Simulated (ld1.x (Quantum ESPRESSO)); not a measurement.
Building the PAW potential for molybdenum (Mo) (LDA (PZ), scalar-relativistic).

```
Element                 : Mo
Generator               : ld1.x (Quantum ESPRESSO) 7.5
Type                    : PAW
Functional              : LDA (PZ)
Relativity              : scalar-relativistic
Frozen core             : [Ar] 3d10
Valence charge          : 14
Reference configuration : 4s2 4p6 4d5 5s1 5p0
Partial waves           : 4s (bound): rcut 1.45, rcutus 1.90 bohr; 5s (bound): rcut 1.45, rcutus 1.90 bohr; 4p (bound): rcut 1.65, rcutus 2.00 bohr; 5p (bound, empty): rcut 1.65, rcutus 2.00 bohr; 4d (bound): rcut 1.50, rcutus 2.05 bohr; 4d channel at 0.05 Ry: rcut 1.50, rcutus 2.05 bohr
Local potential         : all-electron potential smoothed inside 1.65 bohr (lloc = -1)
Core correction         : a·sin(br)/r model core, default radius (ld1.x builds one for every PAW set, though the input has nlcc=.false.)
Augmentation charge     : BESSEL, radius 1.40 bohr
```

All-electron outer shells of the reference configuration (LDA (PZ), scalar-relativistic, ld1.x):

```json
{"shell": "3p", "level (eV)": "-378.90", "outermost node (bohr)": "0.17", "outermost maximum (bohr)": "0.38"}
{"shell": "3d", "level (eV)": "-221.32", "outermost node (bohr)": "–", "outermost maximum (bohr)": "0.32"}
{"shell": "4s", "level (eV)": "-64.42", "outermost node (bohr)": "0.51", "outermost maximum (bohr)": "0.99"}
{"shell": "4p", "level (eV)": "-38.59", "outermost node (bohr)": "0.52", "outermost maximum (bohr)": "1.06"}
{"shell": "5s", "level (eV)": "-4.33", "outermost node (bohr)": "1.34", "outermost maximum (bohr)": "2.93"}
{"shell": "4d", "level (eV)": "-3.94", "outermost node (bohr)": "0.53", "outermost maximum (bohr)": "1.38"}
{"shell": "5p", "level (eV)": "-1.16", "outermost node (bohr)": "1.54", "outermost maximum (bohr)": "4.05"}
```

What the tests gave:

```json
{"Largest excitation error": "+3.6 meV (all-electron minus pseudo) for 4s2 4p6 4d4 5s2 5p0, out of 7 test configurations", "Lowest eigenvalue of the overlap operator": "-0.26 (p channel); it is negative, so in a basis up to 400 Ry S is not positive definite and the file is unfit for use"}
```

The ghost test of this file was not conclusive. Its overlap operator is not positive definite in a basis up to 400 Ry (lowest eigenvalue p -0.26), so the file is unfit for use: the generalised eigenproblem breaks down once the basis is large enough, and its test numbers describe a broken file.

Generation and tests took about 3.9 s on one core of a shared server CPU.
